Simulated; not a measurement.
Mulliken charges of `OC(F)O[SiH2]F` from r2SCAN/def2-TZVPP (PBE0-D4/def2-TZVP geometry).

```
atom   x (Å)   y (Å)   z (Å)  charge (e)
  O1   0.175  -2.007  -1.122      -0.313
  C2  -0.232  -1.116  -0.191       0.429
  F3   0.368  -1.378   1.027      -0.224
  O4   0.109   0.167  -0.557      -0.378
 Si5   0.041   1.524   0.369       0.686
  F6  -1.451   1.722   0.891      -0.317
  H7   1.082  -1.791  -1.373       0.211
  H8  -1.308  -1.234  -0.047       0.053
  H9   0.915   1.436   1.553      -0.073
 H10   0.384   2.626  -0.547      -0.076
```

Question: By hand: the dipole of these point charges (1 e Å = 4.8032 D).

Answer: Σ q r = (0.273, 0.147, -0.144) e Å, of length 0.342 e Å = 1.64 D.

Question: How does the dipole of the full density compare? (An estimate is asked.)

Answer: Computed: (0.248, 0.148, -0.162) e Å, 1.59 D; the point charges give 1.03 times that, at 5° from its direction.

Point charges leave out the atoms' own dipoles, such as those of lone pairs, and Mulliken's split depends on the basis, so the close match here is no proof of good charges.

Wall-clock times of runs on this molecule (10 atoms): PBE0-D4/def2-TZVPP single point, 2.2 s; PBE0-D4/def2-TZVP relaxation, 35 s. They ran on 4 threads of Intel Xeon Platinum 8488C. The hosts were shared, so the times are rough. The program was a development build.
